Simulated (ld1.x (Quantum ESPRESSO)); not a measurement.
**tin (Sn): RRKJ pseudisation with PBE, fully relativistic reference atom.**

Sn (Z = 50), norm-conserving RRKJ (Kleinman–Bylander form), made with ld1.x (Quantum ESPRESSO) 7.5 (PBE, fully relativistic). Core [Kr], reference 4d10 5s2 5p0 (charge +2). Waves: 5s (bound): rc 1.50 bohr; 5p (bound, empty): rc 2.50 bohr; 4d (bound): rc 1.25 bohr. Local part: the d channel. Core correction: none.

Open shells are filled in proportion to 2j + 1 (rel_dist='average').

All-electron outer shells of the reference configuration (PBE, scalar-relativistic, ld1.x):

| shell | level (eV) | outermost node (bohr) | outermost maximum (bohr) |
| --- | --- | --- | --- |
| 4p | -107.15 | 0.41 | 0.79 |
| 4d | -43.21 | 0.39 | 0.88 |
| 5s | -26.09 | 0.98 | 1.94 |
| 5p | -17.79 | 1.08 | 2.31 |

(1) Does this generation succeed?

Results:

(1) No. ld1.x (Quantum ESPRESSO) 7.5 stopped with "compute_chi: n is too large": the Bessel-function wave could not be built (negative determinant in compute_phi), and the routine for χ then failed on it.

Timing: the run behind this lasted 0.13 s of wall time on one thread (processor not recorded).
